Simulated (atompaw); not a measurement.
## Plane-wave convergence, PAW (atompaw) potential for In (Z = 49)

```
Element                 : indium
Generator               : atompaw 4.2.0.5
Type                    : PAW
Functional              : PBE
Relativity              : scalar-relativistic
Frozen core             : [Kr]
Valence charge          : 13
Reference configuration : 4d10 5s1.75 5p1.25
Partial waves           : 5s (bound): rc 3.00 bohr; 5s channel at 2.05 Ry: rc 2.25 bohr; 5p (bound): rc 3.00 bohr; 5p channel at 0.8 Ry: rc 3.00 bohr; 4d (bound): rc 1.95 bohr; 4d channel at -0.65 Ry: rc 1.95 bohr
Local potential         : vpsmatchnc scheme with l = 3 at 0 Ry, radius 2.55 bohr
Core correction         : smooth core density matched at 2.45 bohr
Augmentation charge     : besselshape compensation charge, radius 2.75 bohr; PAW radius 3.00 bohr; waves and projectors: custom polynom vanderbiltortho
```

The pseudo-atom Hamiltonian at the reference potential is diagonalised in spherical Bessel functions j_l(qr) that vanish at 20 bohr, with q² up to the cutoff. All-electron valence levels (Ry): 5s -0.6228, 5p -0.1987, 4d -1.3998.

Q: How do the lowest levels (Ry) of each channel move with the cutoff, and are there ghosts?

A:

```tsv
cutoff (Ry)	s #1	s #2	s #3	p #1	p #2	d #1	d #2	f #1	Σ f·Δε (mRy)
8	-0.6228	-0.0298	0.0766	-0.1987	0.0223	-0.2741	0.0473	0.0987	11257.6
12	-1.7713	-0.6228	-0.0296	-0.1987	0.0223	-1.0131	0.0425	0.0987	3867.7
15	-3.8541	-0.6228	-0.0297	-0.1987	0.0223	-1.2289	0.0419	0.0987	1709.4
21	-7.7611	-0.6228	-0.0297	-0.1987	0.0223	-1.3902	0.0415	0.0987	95.9
25	-8.6146	-0.6228	-0.0297	-1.0589	-0.1987	-1.3968	0.0414	0.0987	30.4
35	-9.6300	-0.6228	-0.0297	-2.5218	-0.1987	-1.3982	0.0414	0.0987	16.5
45	-9.8031	-0.6228	-0.0297	-2.8088	-0.1987	-1.3996	0.0414	0.0987	2.6
50	-9.8355	-0.6228	-0.0297	-2.8482	-0.1987	-1.3997	0.0414	0.0987	1.4
60	-9.8515	-0.6228	-0.0297	-2.8823	-0.1987	-1.3997	0.0414	0.0987	1.1
70	-9.8556	-0.6228	-0.0297	-2.8922	-0.1987	-1.3998	0.0414	0.0987	0.3
90	-9.8566	-0.6228	-0.0297	-2.8950	-0.1987	-1.3998	0.0414	0.0987	0.1
400	-9.8566	-0.6228	-0.0297	-2.8952	-0.1987	-1.3998	0.0414	0.0987	0.0
```

Result: ghost states, extra bound levels that the all-electron valence spectrum of the same l lacks: s at -134.1 eV, p at -39.4 eV (a true bound ghost makes a file unfit for plane-wave use); 10 mRy is reached at 40 Ry and 1 mRy at 70 Ry.

Cost: the atompaw run behind this took 2.8 s on one thread (processor not recorded).
